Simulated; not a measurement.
Reactions of C$_{3}$H$_{11}$BSi (`B[Si](C)(C)C`).

Program: an electronic-structure code. Geometries: PBE0-D4/def2-TZVP. ΔE: electronic, gas phase. CBS: MP2 limit from def2 TZ/QZ plus the TZ coupled-cluster correction, frozen cores. This one scheme is used for every species. DFT in def2-TZVPP. def2 core potentials past Kr. For Cd, Li, Se outer-core shells are correlated without core-valence functions, which leaves a few kJ/mol of doubt a bond. Scalar relativity is left out up to krypton. One conformer a species, not always the lowest.

```json
{"reaction": "`B[Si](C)(C)C` + `SBS` → `BSBS` + `C[SiH](C)C`", "B2PLYP (kJ/mol)": "-114", "PBE0-D4 (kJ/mol)": "-108", "CCSD(T)/CBS(def2) (kJ/mol)": "-110"}
{"reaction": "`B[Si](C)(C)C` + `FC[SiH3]` → `BC(F)[SiH3]` + `C[SiH](C)C`", "B2PLYP (kJ/mol)": "-53", "PBE0-D4 (kJ/mol)": "-52", "CCSD(T)/CBS(def2) (kJ/mol)": "-49"}
{"reaction": "`B[Si](C)(C)C` + `[OH][Cd][SH]` → `C[S][Cd][OH]` + `B[SiH](C)C`", "B2PLYP (kJ/mol)": "63", "PBE0-D4 (kJ/mol)": "65", "CCSD(T)/CBS(def2) (kJ/mol)": "67"}
{"reaction": "`B[Si](C)(C)C` + `OB[SiH3]` → `BOB[SiH3]` + `C[SiH](C)C`", "B2PLYP (kJ/mol)": "-146", "PBE0-D4 (kJ/mol)": "-131", "CCSD(T)/CBS(def2) (kJ/mol)": "-139"}
{"reaction": "`B[Si](C)(C)C` + `N[SiH](N)F` → `CN[SiH](N)F` + `B[SiH](C)C`", "B2PLYP (kJ/mol)": "77", "PBE0-D4 (kJ/mol)": "78", "CCSD(T)/CBS(def2) (kJ/mol)": "82"}
{"reaction": "`B[Si](C)(C)C` + H₂ → `C[SiH](C)C` + BH₃", "B2PLYP (kJ/mol)": "-53", "PBE0-D4 (kJ/mol)": "-40", "CCSD(T)/CBS(def2) (kJ/mol)": "-45"}
{"reaction": "`B[Si](C)(C)C` + `C=CCN[SiH3]` → `BN([SiH3])CC=C` + `C[SiH](C)C`", "B2PLYP (kJ/mol)": "-181", "PBE0-D4 (kJ/mol)": "-174", "CCSD(T)/CBS(def2) (kJ/mol)": "-179"}
{"reaction": "`B[Si](C)(C)C` + `C[SeH]` → `B[Se]C` + `C[SiH](C)C`", "B2PLYP (kJ/mol)": "-136", "PBE0-D4 (kJ/mol)": "-131", "CCSD(T)/CBS(def2) (kJ/mol)": "-134"}
{"reaction": "`B[Si](C)(C)C` + `[Li][OH]` → `[Li][O][Si](C)(C)C` + BH₃", "B2PLYP (kJ/mol)": "-168", "PBE0-D4 (kJ/mol)": "-150", "CCSD(T)/CBS(def2) (kJ/mol)": "-164"}
{"reaction": "`B[Si](C)(C)C` + `CC[SiH2]F` → `B[SiH](F)CC` + `C[SiH](C)C`", "B2PLYP (kJ/mol)": "-5", "PBE0-D4 (kJ/mol)": "-5", "CCSD(T)/CBS(def2) (kJ/mol)": "-3"}
```

Largest T1 diagnostic: 0.015, for `[OH][Cd][SH]`.

Wall-clock times of runs on species here (2 to 16 atoms): PBE0-D4/def2-TZVPP single point (23 runs), 0.05 to 8.1 s each on 2 to 4 threads, plus one NVIDIA H100 GPU for one of the runs; PBE0-D4/def2-TZVP vibrational analysis (21 runs), 0.15 s to 4.7 min each on 2 to 4 threads, plus one NVIDIA H100 GPU for 2 of the runs. They ran on various AMD EPYC, Arm Neoverse and Intel Xeon processors (where recorded). Some hosts and some GPUs were shared, so the times are rough. The program was a development build.
